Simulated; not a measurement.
Species: Ra. Configuration: [Xe] 4f14 5d10 6s1.5 6p6 7s2 7p0.5 (fractional occupations, a model configuration).

Method: Dirac Kohn-Sham, BLYP, spin-unpolarised, spherical densities, point nucleus; open shells fill j = l - 1/2 first; computed with a radial shooting solver on a logarithmic mesh with Libxc functionals.

Energy parts (eV):
part                       energy
total                  -681668.58
kinetic                 817781.62
electron-nucleus      -1744289.85
Hartree                 256888.07
exchange-correlation    -12048.42

Orbitals (lengths in bohr, moments of r in powers of bohr; r(max) is where P^2 peaks; r(90%) holds 90 % of the orbital's charge):
[
 {"orbital": "1s1/2", "occ.": "2", "eigenvalue (eV)": "-104035.4", "<1/r>": "113.8", "r(90%)": "0.0268", "r(max)": "0.008768"},
 {"orbital": "2s1/2", "occ.": "2", "eigenvalue (eV)": "-19101.49", "<1/r>": "28.49", "r(90%)": "0.0953", "r(max)": "0.05186"},
 {"orbital": "2p1/2", "occ.": "2", "eigenvalue (eV)": "-18388.56", "<1/r>": "28.40", "r(90%)": "0.0829", "r(max)": "0.03742"},
 {"orbital": "2p3/2", "occ.": "4", "eigenvalue (eV)": "-15311.08", "<1/r>": "21.65", "r(90%)": "0.0957", "r(max)": "0.04585"},
 {"orbital": "3s1/2", "occ.": "2", "eigenvalue (eV)": "-4739.158", "<1/r>": "10.40", "r(90%)": "0.232", "r(max)": "0.1461"},
 {"orbital": "3p1/2", "occ.": "2", "eigenvalue (eV)": "-4416.457", "<1/r>": "10.30", "r(90%)": "0.224", "r(max)": "0.1356"},
 {"orbital": "3p3/2", "occ.": "4", "eigenvalue (eV)": "-3715.913", "<1/r>": "8.523", "r(90%)": "0.248", "r(max)": "0.1525"},
 {"orbital": "3d3/2", "occ.": "4", "eigenvalue (eV)": "-3198.063", "<1/r>": "8.426", "r(90%)": "0.223", "r(max)": "0.1177"},
 {"orbital": "3d5/2", "occ.": "6", "eigenvalue (eV)": "-3052.868", "<1/r>": "8.052", "r(90%)": "0.229", "r(max)": "0.1222"},
 {"orbital": "4s1/2", "occ.": "2", "eigenvalue (eV)": "-1164.484", "<1/r>": "4.445", "r(90%)": "0.492", "r(max)": "0.3263"},
 {"orbital": "4p1/2", "occ.": "2", "eigenvalue (eV)": "-1021.349", "<1/r>": "4.332", "r(90%)": "0.497", "r(max)": "0.3229"},
 {"orbital": "4p3/2", "occ.": "4", "eigenvalue (eV)": "-842.9775", "<1/r>": "3.719", "r(90%)": "0.548", "r(max)": "0.3561"},
 {"orbital": "4d3/2", "occ.": "4", "eigenvalue (eV)": "-613.0291", "<1/r>": "3.533", "r(90%)": "0.561", "r(max)": "0.3450"},
 {"orbital": "4d5/2", "occ.": "6", "eigenvalue (eV)": "-579.9193", "<1/r>": "3.402", "r(90%)": "0.577", "r(max)": "0.3547"},
 {"orbital": "4f5/2", "occ.": "6", "eigenvalue (eV)": "-278.8935", "<1/r>": "3.112", "r(90%)": "0.602", "r(max)": "0.3058"},
 {"orbital": "4f7/2", "occ.": "8", "eigenvalue (eV)": "-270.6622", "<1/r>": "3.062", "r(90%)": "0.610", "r(max)": "0.3102"},
 {"orbital": "5s1/2", "occ.": "2", "eigenvalue (eV)": "-244.4497", "<1/r>": "1.930", "r(90%)": "1.04", "r(max)": "0.6894"},
 {"orbital": "5p1/2", "occ.": "2", "eigenvalue (eV)": "-191.2596", "<1/r>": "1.814", "r(90%)": "1.10", "r(max)": "0.7139"},
 {"orbital": "5p3/2", "occ.": "4", "eigenvalue (eV)": "-152.0571", "<1/r>": "1.590", "r(90%)": "1.21", "r(max)": "0.7866"},
 {"orbital": "5d3/2", "occ.": "4", "eigenvalue (eV)": "-75.0682", "<1/r>": "1.353", "r(90%)": "1.43", "r(max)": "0.8676"},
 {"orbital": "5d5/2", "occ.": "6", "eigenvalue (eV)": "-69.4991", "<1/r>": "1.305", "r(90%)": "1.48", "r(max)": "0.8929"},
 {"orbital": "6s1/2", "occ.": "1.5", "eigenvalue (eV)": "-37.2027", "<1/r>": "0.7926", "r(90%)": "2.37", "r(max)": "1.513"},
 {"orbital": "6p1/2", "occ.": "2", "eigenvalue (eV)": "-22.9168", "<1/r>": "0.6907", "r(90%)": "2.73", "r(max)": "1.675"},
 {"orbital": "6p3/2", "occ.": "4", "eigenvalue (eV)": "-17.0184", "<1/r>": "0.6013", "r(90%)": "3.10", "r(max)": "1.877"},
 {"orbital": "7s1/2", "occ.": "2", "eigenvalue (eV)": "-3.8787", "<1/r>": "0.2816", "r(90%)": "6.52", "r(max)": "3.867"},
 {"orbital": "7p1/2", "occ.": "0.5", "eigenvalue (eV)": "-1.5927", "<1/r>": "0.2118", "r(90%)": "8.81", "r(max)": "4.929"},
 {"orbital": "7p3/2", "occ.": "0", "eigenvalue (eV)": "-1.1321", "<1/r>": "0.1830", "r(90%)": "10.2", "r(max)": "5.657"}
]

The highest occupied level is 7p1/2 at -1.593 eV. The density falls to 0.001 e/bohr^3 at r = 5.68 bohr.

Cost: the run behind this needed 0.21 s of wall time on one thread (processor not recorded).
